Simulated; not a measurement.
All-electron atom: Sg I in [Rn] 5f14 6d4 7s2 (the NIST ground configuration).

Calculated with a radial shooting solver on a logarithmic mesh with Libxc functionals: scalar-relativistic Kohn-Sham, LDA (Slater exchange, VWN5 correlation), spin-unpolarised, spherical densities, point nucleus; hard spherical wall at 7 bohr.

Energy parts (eV):
part                       energy
total                 -1102463.54
kinetic                1411174.64
electron-nucleus      -2896894.02
Hartree                 399479.25
exchange-correlation    -16223.41

Orbitals (lengths in bohr, moments of r in powers of bohr; <r^-3> diverges for s and p1/2; r(max) is where P^2 peaks; r(90%) holds 90 % of the orbital's charge):
\begin{tabular}{lrrrrr}
orbital & occ. & eigenvalue (eV) & r(90%) & <r^-3> & r(max) \\ \hline
1s & 2 & -166412.1 & 0.0204 & - & 0.006031 \\
2s & 2 & -32987.48 & 0.0716 & - & 0.03798 \\
2p & 6 & -25592.27 & 0.0734 & 89350 & 0.03434 \\
3s & 2 & -8691.804 & 0.174 & - & 0.1091 \\
3p & 6 & -6704.636 & 0.189 & 22960 & 0.1162 \\
3d & 10 & -5378.183 & 0.179 & 2178 & 0.09577 \\
4s & 2 & -2396.623 & 0.361 & - & 0.2418 \\
4p & 6 & -1753.297 & 0.403 & 6493 & 0.2669 \\
4d & 10 & -1248.183 & 0.425 & 575.8 & 0.2694 \\
4f & 14 & -757.3243 & 0.422 & 134.5 & 0.2281 \\
5s & 2 & -581.6627 & 0.710 & - & 0.4860 \\
5p & 6 & -371.0610 & 0.821 & 1776 & 0.5515 \\
5d & 10 & -192.4080 & 0.957 & 135.1 & 0.6105 \\
5f & 14 & -29.1207 & 1.34 & 19.77 & 0.7039 \\
6s & 2 & -90.9423 & 1.52 & - & 0.9945 \\
6p & 6 & -39.9433 & 1.98 & 294.7 & 1.218 \\
6d & 4 & -3.3618 & 3.64 & 8.981 & 1.744 \\
6f & 0 & 8.7918 & 5.69 & 0.1684 & 4.532 \\
7s & 2 & -6.6480 & 4.24 & - & 2.517 \\
7p & 0 & 0.0647 & 5.22 & 26.11 & 3.609 \\
7d & 0 & 7.3178 & 5.78 & 3.819 & 4.806 \\
\end{tabular}

The highest occupied level is 6d at -3.362 eV. The density falls to 0.001 e/bohr^3 at r = 4.76 bohr. Summed over all electrons, <r^2> = 82.66 bohr^2, which gives a Langevin (diamagnetic) susceptibility term of -65.5 x 10^-6 cm^3/mol. The pressure on the wall is 0.811 GPa.

Run time: the run behind this took 0.23 s on one thread (processor not recorded).
